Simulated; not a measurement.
Input (PBE/def2-TZVPD):

Input:
```yaml
crystal:
  periodic: [false, false, false]
  atoms:
    - {symbol: C, position_ang: [1.91236231, -1.77453465, 1.08864790]}
    - {symbol: C, position_ang: [0.63901168, -1.51214715, 0.78457871]}
    - {symbol: B, position_ang: [0.19358611, -0.26382808, -0.05114904]}
    - {symbol: C, position_ang: [1.30024973, 0.48217491, -0.88149685]}
    - {symbol: C, position_ang: [1.61957154, 1.77209833, -0.78057822]}
    - {symbol: N, position_ang: [-1.14684490, 0.16361323, -0.06104590]}
    - {symbol: C, position_ang: [-1.66631842, 1.22949192, -0.90388063]}
    - {symbol: C, position_ang: [-2.19442236, -0.40541377, 0.77151614]}
    - {symbol: H, position_ang: [2.71653564, -1.11750112, 0.77570255]}
    - {symbol: H, position_ang: [2.20458835, -2.64384913, 1.66803310]}
    - {symbol: H, position_ang: [-0.09576129, -2.22824007, 1.14600376]}
    - {symbol: H, position_ang: [1.92892664, -0.12615607, -1.53065507]}
    - {symbol: H, position_ang: [2.45062288, 2.21040691, -1.32308720]}
    - {symbol: H, position_ang: [1.06997333, 2.44764410, -0.13254628]}
    - {symbol: H, position_ang: [-0.90600323, 1.57248980, -1.59705213]}
    - {symbol: H, position_ang: [-2.00284948, 2.07973066, -0.30032477]}
    - {symbol: H, position_ang: [-2.52955664, 0.86940920, -1.47387829]}
    - {symbol: H, position_ang: [-1.79598501, -1.15211965, 1.44973238]}
    - {symbol: H, position_ang: [-2.97505235, -0.86665677, 0.15676626]}
    - {symbol: H, position_ang: [-2.66818176, 0.37867216, 1.37164968]}
basis:
  gaussian:
    orbitals: def2-TZVPD
hamiltonian:
  xc: {name: PBE}
total_charge: 1
magnetization: {spin_polarized: true, initial_magnetization: 1}
```

End of the output:

```
integrals: 0.55 GiB planned
2000 factors; their error is unknown
0.68 GiB of the device are held for the grids
3.21 GiB of device memory are held for the factors and their scratch space
mean field: 4.13 GiB planned
mean field evaluation 1: about -8538.6311 eV, gradient 7.7e1 eV
mean field evaluation 2: about -8501.0418 eV, gradient 1.1e2 eV
mean field evaluation 4: about -8562.9395 eV, gradient 2.7e1 eV
mean field evaluation 8: about -8566.8458 eV, gradient 3.3e0 eV
mean field evaluation 16: about -8566.8474 eV, gradient 5.3e-1 eV
mean field evaluation 32: about -8566.5424 eV, gradient 1.1e0 eV
mean field -8566.84823399 eV, -314.8258657808 hartree, gradient 8.1e-5 eV, S^2 0.755383; 3 other end points of the search recorded, 0 dependent functions left out
reference -8566.84829100 eV, -314.8258678758 hartree; 30, 29 occupied and 374, 375 virtual orbitals, 2000 factors
Total energy: -8566.84829100 eV, -314.8258678758 hartree
```

This state (charge 1, doublet) is run at the relaxed geometry of the species with charge 0 and multiplicity 1.
